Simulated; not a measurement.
Results of a calculation; reference values are marked as such.
Neutral radon inside a hard spherical wall (all orbitals vanish at R), configuration held at [Rn] and not refilled when levels cross. Code: a radial shooting solver on a logarithmic mesh with Libxc functionals. Model: scalar-relativistic Kohn-Sham, PBE, spin-polarised, spherical densities, finite nucleus; Fermi nuclear charge, rms radius 5.6915 fm. Eigenvalues in eV for spin up, with the zero of energy where the potential of the charges vanishes at infinity; a dash marks a level that is unbound or too diffuse for the functional's potential to be trusted. A positive occupied level is held by the wall or, in an anion where self-interaction has pushed it up, behind a barrier. The pressure on the wall is -dE/dV.

R (bohr)  E (hartree)  kinetic (hartree)    e(5p)    e(5d)    e(6s)   e(6p)  e(7s, empty)  e(6d, empty)  pressure (GPa)
free      -23547.3841          26981.720  -127.80  -46.277  -21.845  -7.717             -             -               0
20        -23547.3841          26981.720  -127.80  -46.277  -21.845  -7.717             -             -        < 0.0001
12        -23547.3841          26981.720  -127.80  -46.276  -21.845  -7.717        -0.590         1.449        < 0.0001
10        -23547.3840          26981.721  -127.79  -46.271  -21.840  -7.712        -0.335         1.849         0.00239
7         -23547.3781          26981.776  -127.53  -46.015  -21.619  -7.504         1.642         3.536           0.424
5         -23547.2655          26982.503  -125.30  -43.844  -19.843  -5.622         9.700         8.445            16.8
1.5       -23456.6000          27293.823   19.864   110.86   253.23  325.54        721.44        418.82          273000

Run times: 7 timed runs behind this needed 0.36 to 0.41 s of wall time each (median 0.38 s), on one thread (processor not recorded).
